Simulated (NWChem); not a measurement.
System meant: InH3O2Cl2; SMILES of its parts O.[OH][In]([Cl])[Cl]

The following NWChem deck was run.

```
start job
memory heap 200 mb stack 900 mb global 1100 mb
geometry units angstroms noautoz
  In     0.007560    -0.001462    -0.121210
  Cl     1.315300     1.926726     0.099517
  Cl     0.938652    -2.114877     0.232737
  O     -1.722194     0.158525    -1.163039
  H     -1.899021    -0.528172    -1.814757
  O     -1.661153     0.470432     1.379847
  H     -2.257141     0.457439     0.591783
  H     -1.668276     1.371822     1.728481
end
basis spherical
  * library def2-svp
end
dft
  xc xpbe96 cpbe96
  iterations 150
  mulliken
end
task dft energy
```

End of the output:

```
             Grid Information
             ----------------
          Grid used for XC integration:  medium
          Radial quadrature: Mura-Knowles
          Angular quadrature: Lebedev.
          Tag              B.-S. Rad. Rad. Pts. Rad. Cut. Ang. Pts.
          ---              ---------- --------- --------- ---------
          In                  1.55      123           9.0       590
          Cl                  1.00       88          12.0       590
          O                   0.60       49          10.0       434
          H                   0.35       45          11.0       434
          Grid pruning is: on
          Number of quadrature shells:   532
          Spatial weights used:  Erf1

          Convergence Information
          -----------------------
          Convergence aids based upon iterative change in
          total energy or number of iterations.
          Levelshifting, if invoked, occurs when the
          HOMO/LUMO gap drops below (HL_TOL):  1.00D-02
          DIIS, if invoked, will attempt to extrapolate
          using up to (NFOCK): 10 stored Fock matrices.

                    Damping( 0%)  Levelshifting(0.5)       DIIS
                  --------------- ------------------- ---------------
          dE  on:    start            ASAP                start
          dE off:    2 iters        150 iters           150 iters

      Screening Tolerance Information
      -------------------------------
          Density screening/tol_rho:  1.00D-10
          AO Gaussian exp screening on grid/accAOfunc:  14
          CD Gaussian exp screening on grid/accCDfunc:  20
          XC Gaussian exp screening on grid/accXCfunc:  20
          Schwarz screening/accCoul:  1.00D-08

      Superposition of Atomic Density Guess
      -------------------------------------

      charge =      49.0 In (Indium)

      symmetry species            s     p     d     f
      number of basis functions =10     7     6
      number of cont. functions = 4     4     2
      number of closed shells   = 5     3     2
      number of open shells     = 0     1     0
      open shell occupation     = 0     1     0
 ------------------------------------------------------------------------
 atomscf:atomd: error in atom scf                   0
 ------------------------------------------------------------------------
 ------------------------------------------------------------------------
  current input line :
    21: task dft energy
 ------------------------------------------------------------------------
 ------------------------------------------------------------------------
 This error has not yet been assigned to a category
 ------------------------------------------------------------------------
 For more information see the NWChem manual at https://nwchemgit.github.io

0:atomscf:atomd: error in atom scf:Received an Error in Communication
```

Problem. Can this run be used? If not, why, and what is the fix?

Solution. The program stopped with an error. Cause: the def2 basis of a heavy element holds valence functions alone and wants its effective core potential (without it all electrons must fit into that basis). This input runs:
```
start job
memory heap 200 mb stack 900 mb global 1100 mb
geometry units angstroms noautoz
  In     0.007560    -0.001462    -0.121210
  Cl     1.315300     1.926726     0.099517
  Cl     0.938652    -2.114877     0.232737
  O     -1.722194     0.158525    -1.163039
  H     -1.899021    -0.528172    -1.814757
  O     -1.661153     0.470432     1.379847
  H     -2.257141     0.457439     0.591783
  H     -1.668276     1.371822     1.728481
end
basis spherical
  * library def2-svp
end
ecp
  In library def2-ecp
end
dft
  xc xpbe96 cpbe96
  iterations 150
  mulliken
end
task dft energy
```
It converges to -1261.97407 Ha (PBE/def2-SVP with def2 effective core potentials on In).
